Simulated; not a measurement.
A short molecular-dynamics run on MoCp(NO)2F (C5H5FMoN2O2).

```yaml
crystal:
  periodic: [false, false, false]
  atoms:
    - {symbol: Mo, position_ang: [-0.109083, -0.196197, -0.947465]}
    - {symbol: C, position_ang: [-1.286451, 0.082758, 1.118801]}
    - {symbol: C, position_ang: [-0.227346, 1.056482, 1.013366]}
    - {symbol: C, position_ang: [1.016452, 0.356591, 1.016477]}
    - {symbol: C, position_ang: [0.733332, -1.053856, 1.124049]}
    - {symbol: C, position_ang: [-0.682135, -1.206187, 1.191655]}
    - {symbol: H, position_ang: [-2.362036, 0.297085, 1.140482]}
    - {symbol: H, position_ang: [-0.356833, 2.144686, 0.954546]}
    - {symbol: H, position_ang: [2.013868, 0.810843, 0.960379]}
    - {symbol: H, position_ang: [1.474530, -1.862004, 1.150469]}
    - {symbol: H, position_ang: [-1.219894, -2.161934, 1.213799]}
    - {symbol: N, position_ang: [1.465429, -0.090317, -1.871909]}
    - {symbol: O, position_ang: [2.571159, 0.111630, -2.241873]}
    - {symbol: N, position_ang: [-0.824129, 1.206972, -1.877404]}
    - {symbol: O, position_ang: [-1.217650, 2.258558, -2.251092]}
    - {symbol: F, position_ang: [-0.989214, -1.755121, -1.694280]}
basis:
  gaussian: {orbitals: def2-SVP}
hamiltonian: {xc: {name: revPBE}}
md: {timestep: 0.5 fs, n_steps: 15, ensemble: nvt_langevin, temperature: 300, initial_velocities: maxwell_boltzmann, friction: 0.01, seed: 514}
scf: {omitted_lower_state_checks: [starts]}
```

```sh
$ dft run in.yaml --threads 2 --pin off --events-out ev --progress --plain --max-ram 22528MiB --backend cuda --devices 0, --max-vram 18GiB
```

| step | time (fs) | potential energy (eV) | kinetic (eV) | T (K) |
| --- | --- | --- | --- | --- |
| 0 | 0.0 | -16900.6615 | 0.5817 | 281 |
| 1 | 0.5 | -16900.6491 | 0.5450 | 264 |
| 2 | 1.0 | -16900.6190 | 0.4945 | 239 |
| 3 | 1.5 | -16900.5798 | 0.4677 | 226 |
| 4 | 2.0 | -16900.5427 | 0.4130 | 200 |
| 5 | 2.5 | -16900.5163 | 0.3691 | 178 |
| 6 | 3.0 | -16900.5009 | 0.3534 | 171 |
| 7 | 3.5 | -16900.4923 | 0.3719 | 180 |
| 8 | 4.0 | -16900.4850 | 0.3299 | 160 |
| 9 | 4.5 | -16900.4753 | 0.3189 | 154 |
| 10 | 5.0 | -16900.4612 | 0.2933 | 142 |
| 11 | 5.5 | -16900.4436 | 0.2908 | 141 |
| 12 | 6.0 | -16900.4248 | 0.2844 | 138 |
| 13 | 6.5 | -16900.4067 | 0.2519 | 122 |
| 14 | 7.0 | -16900.3942 | 0.2043 | 99 |
| 15 | 7.5 | -16900.3904 | 0.1971 | 95 |

Velocities are drawn at the set temperature; a run this short doesn't reach equilibrium. Under Langevin dynamics the printed temperature counts 3N degrees of freedom, so it starts below the set value.

In the def2 sets Mo takes a core potential; there is no spin–orbit coupling. The restricted singlet is unstable towards broken spin symmetry in Hartree–Fock (as tested in another run); at RKS revPBE/def2-SVP this wasn't settled.

Frames (Å, forces in eV/Å):

```xyz
16
time=0.0 fs
Mo   -0.109   -0.196   -0.947    0.000   -0.004    0.010
C    -1.286    0.083    1.119   -0.214    0.044    0.070
C    -0.227    1.056    1.013   -0.024    0.216    0.064
C     1.016    0.357    1.016    0.196    0.093    0.064
C     0.733   -1.054    1.124    0.149   -0.157    0.069
C    -0.682   -1.206    1.192   -0.104   -0.180    0.088
H    -2.362    0.297    1.140   -0.015    0.001    0.010
H    -0.357    2.145    0.955    0.000    0.011    0.014
H     2.014    0.811    0.960    0.012    0.004    0.014
H     1.475   -1.862    1.150    0.011   -0.013    0.009
H    -1.220   -2.162    1.214   -0.008   -0.013    0.009
N     1.465   -0.090   -1.872   -0.087   -0.051   -0.041
O     2.571    0.112   -2.242    0.306    0.053   -0.112
N    -0.824    1.207   -1.877    0.000   -0.103   -0.040
O    -1.218    2.259   -2.251   -0.112    0.290   -0.113
F    -0.989   -1.755   -1.694   -0.110   -0.194   -0.114
16
time=0.5 fs
Mo   -0.108   -0.196   -0.946   -0.045    0.023   -0.104
C    -1.286    0.085    1.117    0.018   -0.228    0.105
C    -0.226    1.054    1.012   -0.077    0.351    0.080
C     1.017    0.359    1.015    0.313   -0.036    0.053
C     0.733   -1.053    1.127   -0.003    0.038    0.011
C    -0.685   -1.208    1.191    0.296    0.440    0.083
H    -2.356    0.290    1.144   -0.248    0.101    0.001
H    -0.356    2.141    0.957   -0.006    0.074   -0.002
H     2.020    0.808    0.946   -0.106   -0.017    0.051
H     1.479   -1.848    1.146    0.123   -0.208    0.031
H    -1.214   -2.151    1.218   -0.288   -0.498    0.014
N     1.466   -0.088   -1.875   -0.495   -0.143    0.140
O     2.569    0.111   -2.242    0.678    0.132   -0.250
N    -0.828    1.208   -1.877    0.195   -0.543    0.126
O    -1.217    2.255   -2.252   -0.266    0.678   -0.248
F    -0.990   -1.755   -1.698   -0.089   -0.165   -0.091
16
time=1.0 fs
Mo   -0.108   -0.196   -0.944   -0.087    0.043   -0.212
C    -1.286    0.088    1.114    0.220   -0.490    0.136
C    -0.224    1.052    1.010   -0.131    0.495    0.096
C     1.018    0.362    1.013    0.401   -0.200    0.049
C     0.733   -1.052    1.130   -0.139    0.218   -0.047
C    -0.687   -1.210    1.191    0.685    1.029    0.078
H    -2.351    0.283    1.149   -0.462    0.192   -0.005
H    -0.356    2.137    0.960   -0.013    0.141   -0.019
H     2.025    0.805    0.934   -0.185   -0.017    0.084
H     1.484   -1.836    1.143    0.220   -0.378    0.050
H    -1.209   -2.141    1.222   -0.557   -0.962    0.022
N     1.467   -0.085   -1.877   -0.889   -0.232    0.310
O     2.567    0.110   -2.241    1.036    0.207   -0.381
N    -0.831    1.209   -1.876    0.374   -0.948    0.279
O    -1.216    2.252   -2.252   -0.408    1.036   -0.372
F    -0.991   -1.755   -1.702   -0.066   -0.135   -0.067
16
time=1.5 fs
Mo   -0.107   -0.196   -0.942   -0.128    0.059   -0.315
C    -1.285    0.091    1.112    0.351   -0.718    0.169
C    -0.223    1.050    1.009   -0.185    0.656    0.112
C     1.019    0.365    1.012    0.473   -0.384    0.050
C     0.732   -1.051    1.133   -0.252    0.369   -0.109
C    -0.689   -1.211    1.190    1.027    1.513    0.078
H    -2.348    0.277    1.153   -0.612    0.265   -0.012
H    -0.355    2.134    0.964   -0.020    0.195   -0.038
H     2.029    0.801    0.922   -0.239   -0.001    0.113
H     1.489   -1.824    1.139    0.292   -0.514    0.067
H    -1.206   -2.133    1.226   -0.780   -1.344    0.031
N     1.468   -0.083   -1.880   -1.242   -0.313    0.466
O     2.565    0.109   -2.241    1.359    0.274   -0.498
N    -0.834    1.210   -1.875    0.532   -1.303    0.414
O    -1.216    2.249   -2.253   -0.532    1.350   -0.483
F    -0.992   -1.755   -1.706   -0.044   -0.105   -0.043
16
time=2.0 fs
Mo   -0.107   -0.197   -0.941   -0.173    0.072   -0.414
C    -1.285    0.093    1.110    0.400   -0.905    0.204
C    -0.221    1.048    1.007   -0.234    0.817    0.126
C     1.020    0.368    1.010    0.542   -0.556    0.053
C     0.732   -1.050    1.137   -0.312    0.461   -0.170
C    -0.692   -1.212    1.189    1.277    1.796    0.082
H    -2.346    0.272    1.157   -0.694    0.322   -0.019
H    -0.354    2.131    0.969   -0.026    0.240   -0.056
H     2.034    0.796    0.911   -0.287    0.018    0.142
H     1.495   -1.815    1.135    0.313   -0.594    0.082
H    -1.203   -2.130    1.230   -0.910   -1.555    0.036
N     1.468   -0.080   -1.882   -1.530   -0.382    0.599
O     2.563    0.109   -2.240    1.624    0.329   -0.596
N    -0.837    1.210   -1.875    0.667   -1.601    0.528
O    -1.215    2.246   -2.254   -0.636    1.614   -0.576
F    -0.992   -1.755   -1.710   -0.022   -0.077   -0.020
16
time=2.5 fs
Mo   -0.106   -0.197   -0.939   -0.218    0.073   -0.507
C    -1.284    0.095    1.108    0.376   -1.047    0.240
C    -0.220    1.046    1.006   -0.267    0.933    0.141
C     1.020    0.371    1.009    0.575   -0.718    0.058
C     0.732   -1.049    1.140   -0.308    0.505   -0.227
C    -0.694   -1.213    1.189    1.407    1.829    0.095
H    -2.345    0.268    1.161   -0.720    0.365   -0.028
H    -0.354    2.127    0.973   -0.035    0.308   -0.076
H     2.037    0.793    0.901   -0.311    0.041    0.168
H     1.503   -1.806    1.132    0.283   -0.625    0.097
H    -1.203   -2.131    1.234   -0.916   -1.541    0.033
N     1.468   -0.078   -1.884   -1.753   -0.437    0.709
O     2.562    0.109   -2.240    1.831    0.373   -0.674
N    -0.840    1.210   -1.874    0.767   -1.811    0.610
O    -1.215    2.244   -2.255   -0.709    1.799   -0.642
F    -0.993   -1.755   -1.714   -0.001   -0.048    0.004
16
time=3.0 fs
Mo   -0.106   -0.197   -0.937   -0.266    0.066   -0.597
C    -1.283    0.097    1.106    0.293   -1.160    0.276
C    -0.218    1.045    1.005   -0.289    1.047    0.155
C     1.022    0.373    1.008    0.559   -0.881    0.066
C     0.732   -1.048    1.144   -0.246    0.532   -0.285
C    -0.696   -1.213    1.188    1.412    1.653    0.120
H    -2.345    0.263    1.165   -0.689    0.397   -0.040
H    -0.353    2.125    0.977   -0.044    0.356   -0.092
H     2.039    0.790    0.890   -0.306    0.068    0.191
H     1.511   -1.798    1.128    0.218   -0.626    0.111
H    -1.206   -2.137    1.237   -0.811   -1.329    0.019
N     1.468   -0.076   -1.886   -1.913   -0.480    0.794
O     2.561    0.109   -2.240    1.978    0.405   -0.731
N    -0.843    1.210   -1.873    0.838   -1.948    0.666
O    -1.214    2.242   -2.257   -0.758    1.915   -0.684
F    -0.994   -1.755   -1.717    0.023   -0.016    0.030
16
time=3.5 fs
Mo   -0.105   -0.197   -0.936   -0.318    0.051   -0.685
C    -1.282    0.099    1.104    0.179   -1.248    0.314
C    -0.217    1.044    1.004   -0.316    1.190    0.166
C     1.023    0.376    1.006    0.527   -1.043    0.075
C     0.731   -1.047    1.147   -0.140    0.530   -0.345
C    -0.697   -1.212    1.188    1.316    1.312    0.155
H    -2.346    0.260    1.169   -0.622    0.421   -0.054
H    -0.351    2.125    0.981   -0.049    0.352   -0.107
H     2.041    0.787    0.880   -0.285    0.098    0.213
H     1.520   -1.791    1.125    0.119   -0.592    0.126
H    -1.211   -2.146    1.239   -0.619   -0.957   -0.002
N     1.467   -0.074   -1.888   -1.994   -0.510    0.856
O     2.560    0.109   -2.240    2.055    0.426   -0.765
N    -0.845    1.209   -1.872    0.889   -2.036    0.706
O    -1.214    2.241   -2.258   -0.789    1.987   -0.710
F    -0.995   -1.756   -1.721    0.048    0.020    0.059
16
time=4.0 fs
Mo   -0.105   -0.197   -0.934   -0.373    0.030   -0.770
C    -1.281    0.100    1.102    0.046   -1.302    0.356
C    -0.215    1.044    1.003   -0.361    1.353    0.176
C     1.025    0.379    1.005    0.473   -1.198    0.084
C     0.731   -1.046    1.151   -0.017    0.510   -0.402
C    -0.698   -1.212    1.188    1.164    0.888    0.192
H    -2.349    0.256    1.174   -0.517    0.435   -0.072
H    -0.350    2.126    0.984   -0.048    0.303   -0.119
H     2.041    0.784    0.869   -0.243    0.134    0.232
H     1.528   -1.786    1.121    0.010   -0.544    0.142
H    -1.216   -2.157    1.241   -0.385   -0.513   -0.029
N     1.466   -0.072   -1.890   -2.008   -0.530    0.896
O     2.560    0.110   -2.240    2.070    0.436   -0.780
N    -0.847    1.208   -1.872    0.912   -2.054    0.719
O    -1.214    2.239   -2.259   -0.796    1.996   -0.713
F    -0.996   -1.756   -1.725    0.073    0.056    0.088
16
time=4.5 fs
Mo   -0.104   -0.197   -0.933   -0.427    0.006   -0.849
C    -1.280    0.102    1.100   -0.143   -1.339    0.404
C    -0.213    1.043    1.002   -0.397    1.568    0.187
C     1.027    0.381    1.005    0.389   -1.339    0.093
C     0.730   -1.046    1.154    0.133    0.468   -0.452
C    -0.700   -1.212    1.188    0.990    0.449    0.225
H    -2.353    0.253    1.178   -0.349    0.438   -0.096
H    -0.348    2.128    0.987   -0.042    0.197   -0.129
H     2.042    0.782    0.860   -0.189    0.169    0.246
H     1.536   -1.782    1.118   -0.113   -0.480    0.159
H    -1.223   -2.170    1.242   -0.145   -0.061   -0.054
N     1.465   -0.070   -1.893   -1.952   -0.538    0.913
O     2.560    0.111   -2.240    2.021    0.435   -0.774
N    -0.849    1.207   -1.870    0.909   -2.005    0.703
O    -1.214    2.239   -2.261   -0.781    1.941   -0.691
F    -0.997   -1.756   -1.728    0.097    0.090    0.116
16
time=5.0 fs
Mo   -0.104   -0.197   -0.931   -0.477   -0.026   -0.922
C    -1.280    0.103    1.098   -0.380   -1.355    0.456
C    -0.212    1.042    1.001   -0.414    1.813    0.199
C     1.028    0.382    1.004    0.292   -1.446    0.101
C     0.730   -1.045    1.157    0.310    0.386   -0.498
C    -0.701   -1.211    1.188    0.828    0.022    0.251
H    -2.358    0.251    1.183   -0.142    0.433   -0.125
H    -0.346    2.131    0.989   -0.033    0.047   -0.137
H     2.042    0.780    0.852   -0.134    0.199    0.257
H     1.543   -1.780    1.114   -0.263   -0.388    0.177
H    -1.229   -2.182    1.243    0.079    0.366   -0.076
N     1.463   -0.068   -1.895   -1.846   -0.536    0.913
O     2.560    0.112   -2.240    1.924    0.425   -0.752
N    -0.851    1.206   -1.869    0.872   -1.864    0.648
O    -1.215    2.238   -2.263   -0.736    1.802   -0.636
F    -0.998   -1.756   -1.731    0.120    0.122    0.144
16
time=5.5 fs
Mo   -0.104   -0.197   -0.930   -0.522   -0.064   -0.987
C    -1.279    0.103    1.096   -0.589   -1.326    0.509
C    -0.211    1.041    1.000   -0.436    1.985    0.216
C     1.030    0.384    1.004    0.192   -1.517    0.109
C     0.729   -1.044    1.159    0.506    0.271   -0.541
C    -0.702   -1.211    1.188    0.691   -0.346    0.274
H    -2.363    0.249    1.187    0.057    0.421   -0.154
H    -0.344    2.135    0.992   -0.026   -0.084   -0.149
H     2.042    0.779    0.846   -0.084    0.221    0.266
H     1.551   -1.778    1.111   -0.430   -0.278    0.197
H    -1.236   -2.194    1.242    0.271    0.729   -0.094
N     1.462   -0.067   -1.896   -1.693   -0.526    0.893
O     2.561    0.113   -2.241    1.781    0.409   -0.715
N    -0.852    1.204   -1.867    0.802   -1.636    0.553
O    -1.215    2.238   -2.265   -0.664    1.585   -0.549
F    -0.999   -1.756   -1.735    0.143    0.156    0.173
16
time=6.0 fs
Mo   -0.104   -0.198   -0.928   -0.562   -0.104   -1.045
C    -1.279    0.103    1.094   -0.753   -1.268    0.557
C    -0.210    1.042    0.999   -0.464    2.102    0.236
C     1.032    0.385    1.004    0.106   -1.564    0.117
C     0.729   -1.043    1.162    0.677    0.165   -0.581
C    -0.703   -1.210    1.188    0.588   -0.651    0.289
H    -2.368    0.249    1.191    0.226    0.406   -0.182
H    -0.343    2.139    0.996   -0.018   -0.204   -0.163
H     2.042    0.778    0.840   -0.043    0.240    0.275
H     1.558   -1.777    1.108   -0.582   -0.176    0.216
H    -1.241   -2.204    1.241    0.423    1.022   -0.105
N     1.460   -0.065   -1.898   -1.452   -0.506    0.844
O     2.562    0.114   -2.242    1.551    0.379   -0.650
N    -0.853    1.202   -1.864    0.705   -1.336    0.422
O    -1.215    2.238   -2.267   -0.569    1.304   -0.434
F    -0.999   -1.757   -1.738    0.166    0.191    0.203
16
time=6.5 fs
Mo   -0.104   -0.198   -0.927   -0.600   -0.151   -1.099
C    -1.279    0.103    1.092   -0.886   -1.196    0.604
C    -0.209    1.042    0.999   -0.487    2.201    0.254
C     1.033    0.385    1.004    0.053   -1.578    0.123
C     0.728   -1.043    1.164    0.784    0.102   -0.615
C    -0.704   -1.209    1.188    0.526   -0.895    0.300
H    -2.372    0.249    1.194    0.375    0.387   -0.209
H    -0.342    2.144    1.000   -0.009   -0.326   -0.176
H     2.043    0.777    0.834   -0.030    0.245    0.286
H     1.564   -1.776    1.106   -0.689   -0.110    0.231
H    -1.244   -2.212    1.239    0.532    1.238   -0.109
N     1.458   -0.063   -1.900   -1.162   -0.477    0.779
O     2.563    0.116   -2.243    1.274    0.341   -0.571
N    -0.854    1.200   -1.861    0.586   -0.982    0.266
O    -1.215    2.239   -2.269   -0.458    0.974   -0.298
F    -1.000   -1.757   -1.741    0.191    0.226    0.234
16
time=7.0 fs
Mo   -0.103   -0.198   -0.925   -0.638   -0.202   -1.146
C    -1.280    0.103    1.090   -0.974   -1.098    0.647
C    -0.209    1.043    0.998   -0.499    2.213    0.269
C     1.034    0.385    1.004   -0.003   -1.565    0.130
C     0.729   -1.042    1.166    0.837    0.084   -0.640
C    -0.704   -1.208    1.188    0.504   -1.060    0.303
H    -2.376    0.250    1.197    0.493    0.366   -0.234
H    -0.341    2.147    1.004   -0.006   -0.394   -0.189
H     2.043    0.778    0.829   -0.022    0.241    0.296
H     1.568   -1.774    1.104   -0.750   -0.084    0.241
H    -1.246   -2.216    1.237    0.595    1.362   -0.107
N     1.456   -0.061   -1.901   -0.854   -0.444    0.705
O     2.565    0.117   -2.244    0.985    0.302   -0.487
N    -0.855    1.198   -1.859    0.461   -0.609    0.104
O    -1.215    2.240   -2.272   -0.343    0.632   -0.156
F    -1.001   -1.757   -1.745    0.214    0.259    0.264
16
time=7.5 fs
Mo   -0.103   -0.198   -0.924   -0.670   -0.247   -1.184
C    -1.280    0.102    1.088   -1.006   -0.977    0.684
C    -0.208    1.045    0.998   -0.506    2.126    0.282
C     1.035    0.385    1.003   -0.074   -1.528    0.144
C     0.729   -1.042    1.167    0.846    0.094   -0.658
C    -0.704   -1.208    1.188    0.519   -1.136    0.295
H    -2.378    0.251    1.199    0.569    0.345   -0.253
H    -0.340    2.149    1.007   -0.008   -0.410   -0.200
H     2.042    0.780    0.827   -0.006    0.234    0.299
H     1.570   -1.772    1.104   -0.769   -0.087    0.245
H    -1.247   -2.217    1.233    0.614    1.394   -0.097
N     1.454   -0.060   -1.902   -0.540   -0.412    0.625
O     2.566    0.117   -2.245    0.693    0.262   -0.401
N    -0.856    1.196   -1.857    0.340   -0.257   -0.053
O    -1.215    2.240   -2.274   -0.235    0.311   -0.021
F    -1.002   -1.757   -1.747    0.234    0.287    0.292
```

It took 25 s on 2 threads of AMD EPYC 7R13 on a shared host and a share (18 GiB) of an NVIDIA H100 80GB HBM3, peak host memory 0.88 GiB.
